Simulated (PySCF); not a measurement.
²⁹Si chemical shifts

Averaged over atoms made equivalent by symmetry, fast rotation or ring inversion, in vacuum, non-relativistic, single conformer. GFN2-xTB structure; PBE0/pcSseg-1 with gauge-including orbitals; PySCF 2.14.

Shieldings were converted by a linear fit to measured shifts: ²⁹Si (scatter 8.9 ppm rms, 25.8 ppm with the 6 outliers that the fit left out vs TMS, solution or neat liquid). Occasional misses reach two or three times the rms, and more in compound classes unlike the fitted ones.

(1) Give the ²⁹Si shifts of `CCC[C@H](F)[SiH2]CCl`, `C=C[C@H](C)[SiH2]NCC`, `C[C@@H](O[SiH2]C[SiH3])C(F)F`.

(2) Match the shifts -15.9, -34.3, -51.7, -60.6, -126.0 ppm to `CC[SiH2][C@@H](F)CCCl`, `CC(C)(CF)C[SiH2]P`, `N#Cc1cc2nn[nH]c2cc1[SiH3]`, `CC[Si@@H](CCl)[C@@H](C)F`, `FC(F)C[C@H]1C[SiH2]1`.

Results:

(1) 
```csv
compound,environment,δ (ppm)
CCC[C@H](F)[SiH2]CCl,"silicon bonded to 2 C, 2 H",-40.3
C=C[C@H](C)[SiH2]NCC,"silicon bonded to C, N, 2 H",-26.6
[CH3:1][C@@H:2]([O:3][SiH2:4][CH2:5][SiH3:6])[CH:7]([F:8])[F:9],"Si4: silicon bonded to C, O, 2 H",-17.6
[CH3:1][C@@H:2]([O:3][SiH2:4][CH2:5][SiH3:6])[CH:7]([F:8])[F:9],"Si6: silicon bonded to C, 3 H",-74.2
```

(2) -15.9: CC[Si@@H](CCl)[C@@H](C)F (silicon bonded to 3 C, H); -34.3: CC[SiH2][C@@H](F)CCCl (silicon bonded to 2 C, 2 H); -51.7: CC(C)(CF)C[SiH2]P (silicon bonded to C, P, 2 H); -60.6: N#Cc1cc2nn[nH]c2cc1[SiH3] (silicon bonded to C, 3 H); -126.0: FC(F)C[C@H]1C[SiH2]1 (silicon bonded to 2 C, 2 H, in a 3-membered ring).

Timing: 8 timed runs behind this (PBE0/pcSseg-1 NMR shielding; inputs of 15 to 23 atoms) took 21 s to 1.7 min of wall time each (median 63 s), on one thread of various Arm Neoverse and Intel Xeon processors (where recorded). Some hosts were shared with other jobs.
